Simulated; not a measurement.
Reactions of `C[SiH2][SiH](F)[SiH3]`.

Gas-phase electronic energies from the program, PBE0-D4/def2-TZVP geometries. CCSD(T)/CBS is the MP2 limit (def2-TZVPP, def2-QZVPP) plus CCSD(T) − MP2 in def2-TZVPP, frozen cores. This one scheme is used for every species, atoms too. DFT in def2-TZVPP. Open shells (•) are unrestricted, without spin–orbit coupling. Spin–orbit coupling would lower the free atoms: a little for C, F, Si. One conformer a species, not always the lowest.

| reaction | PBE-D4 (eV) | CCSD(T)/CBS(def2) (eV) |
| --- | --- | --- |
| `C[SiH2][SiH](F)[SiH3]` → C• + F• + 9 H• + 3 Si• | 47.75 | 47.99 |
| `C[SiH2][SiH](F)[SiH3]` + PH₃ → `F[SiH]([SiH3])P` + `C[SiH3]` | -0.22 | -0.28 |
| `C[SiH2][SiH](F)[SiH3]` + H₂O → `C[SiH2][SiH](O)F` + SiH₄ | -0.94 | -1.13 |
| `C[SiH2][SiH](F)[SiH3]` + CH₄ → `C[SiH2][SiH](C)F` + SiH₄ | 0.11 | -0.03 |
| `C[SiH2][SiH](F)[SiH3]` + NH₃ → `N[SiH2][SiH](F)[SiH3]` + CH₄ | -0.42 | -0.45 |
| `C[SiH2][SiH](F)[SiH3]` + `CB(O)F` → `COB(C)F` + `F[SiH]([SiH3])[SiH3]` | 1.03 | 1.05 |
| `C[SiH2][SiH](F)[SiH3]` + `S[SiH2]Cl` → `C[SiH2]S[SiH2]Cl` + `F[SiH2][SiH3]` | -0.56 | -0.72 |
| `C[SiH2][SiH](F)[SiH3]` + `C=C[SiH3]` → `C=C([SiH3])[SiH3]` + `C[SiH2][SiH2]F` | 0.09 | -0.05 |
| `C[SiH2][SiH](F)[SiH3]` + `NB(O)F` → `C[SiH2]OB(N)F` + `F[SiH2][SiH3]` | -0.84 | -1.12 |
| `C[SiH2][SiH](F)[SiH3]` → `F[SiH][SiH3]`• + `C[SiH2]`• | 3.23 | 3.43 |

Largest T1 diagnostic: 0.015, for `F[SiH][SiH3]`•.

Wall times of runs on species here (3 to 14 atoms): PBE-D4/def2-TZVPP single point (24 runs), 0.25 to 4.3 s each on 2 to 4 threads, plus one NVIDIA H100 GPU for 2 of the runs; PBE0-D4/def2-TZVP vibrational analysis (19 runs), 0.8 s to 4.6 min each on 2 to 4 threads. They ran on various AMD EPYC, Arm Neoverse and Intel Xeon processors (where recorded). Some hosts and some GPUs were shared, so the times are rough. The program was a development build.
